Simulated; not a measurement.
Trial structure: ZrBr4, start shape: tetrahedral.

```xyz
5

Zr     0.0000     0.0000     0.0000
Br     0.0000     0.0000     2.9717
Br     2.8017     0.0000    -0.9906
Br    -1.4009     2.4264    -0.9906
Br    -1.4009    -2.4264    -0.9906
```
Charge 0, spin multiplicity 1.

Problem. What does the optimisation end at, by PBE0-D3(BJ)/def2-TZVP with def2 ECPs, restricted?

Solution. After 7 energy evaluations the energy has fallen by 4.52 eV and the intended bonds are there, in a shape that is tetrahedral. The end point (Td): minimum.

Final geometry:
Distances (Å): Zr1–Br2 2.467, Zr1–Br3 2.467, Zr1–Br4 2.467, Zr1–Br5 2.467; angles (°): Br2–Zr1–Br3 109.5, Br2–Zr1–Br4 109.5, Br2–Zr1–Br5 109.5, Br3–Zr1–Br4 109.5, Br3–Zr1–Br5 109.5, Br4–Zr1–Br5 109.5.

Bonds are judged by distance (1.2 times the sum of covalent radii, 1.32 for bridging hydrogen, 1.5 where pieces are held stiffly; atoms across a flat four-ring of two O, N, S or halogen bridges, and doubly bridged s-block atoms, are not joined).
